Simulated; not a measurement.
Relaxations of different proposals for one formula. F5Si2, drawn as F[Si](F)[Si](F)(F)F. Multiplicity 2 throughout.

Start A:

```xyz
7

F      1.9686    -1.3991     0.3023
Si     1.3144    -0.1690    -0.4965
F      2.2087     1.0088     0.1408
Si    -0.8704     0.0631     0.0095
F     -1.6360    -0.3298     1.3488
F     -1.3142     1.5694    -0.2081
F     -1.6712    -0.7434    -1.0967
```
Charge 0, spin multiplicity 2.

Level of theory: PBE0/def2-TZVP, unrestricted.

```
                                     start                                                                                                                                          first stationary point  final structure  point group; torsions F1-Si2-Si4-F5 (°)  ΔE (kcal/mol)
-  ---------------------------------------  --------------------------------------------------------------------------------------------------------------------------------------------------------------  ---------------  ---------------------------------------  -------------
A  reference geometry (rough xTB geometry)                                                                                                                                                         minimum       same bonds                                   Cs; 58            0.0
B    flat 2D drawing taken as the geometry  saddle of order 2 (C2v; mode on Si/F; against the end: Si–Si 2.22 against 2.37 Å; sorted bond angles differing by up to 67°, perhaps another electronic state)       same bonds                                 Cs; -179            0.0
C    torsions set: F1-Si2-Si4-F5 = 120 deg                                                                                                                                                         minimum       same bonds                                  Cs; 179            0.0
D      torsions set: F1-Si2-Si4-F5 = 0 deg                                                                                                                                                         minimum       same bonds                                   Cs; 58            0.0
E     torsions set: F1-Si2-Si4-F5 = 60 deg                                                                                                                                                         minimum       same bonds                                   Cs; 58            0.0
F     torsions set: F1-Si2-Si4-F5 = 90 deg                                                                                                                                                         minimum       same bonds                                   Cs; 58            0.0
G    torsions set: F1-Si2-Si4-F5 = -60 deg                                                                                                                                                         minimum       same bonds                                  Cs; -63            0.0
```

A symmetric start tends to keep its symmetry and may stop on a saddle point; such points were followed down their imaginary modes. ΔE is the electronic energy of the final structure above the lowest one found. Bonds are judged by distance (1.2 times the sum of covalent radii, 1.32 for bridging hydrogen, 1.5 where pieces are held stiffly; atoms across a flat four-ring of two O, N, S or halogen bridges, and doubly bridged s-block atoms, are not joined). An optimiser finds the nearest stationary point, so a lower structure may exist.
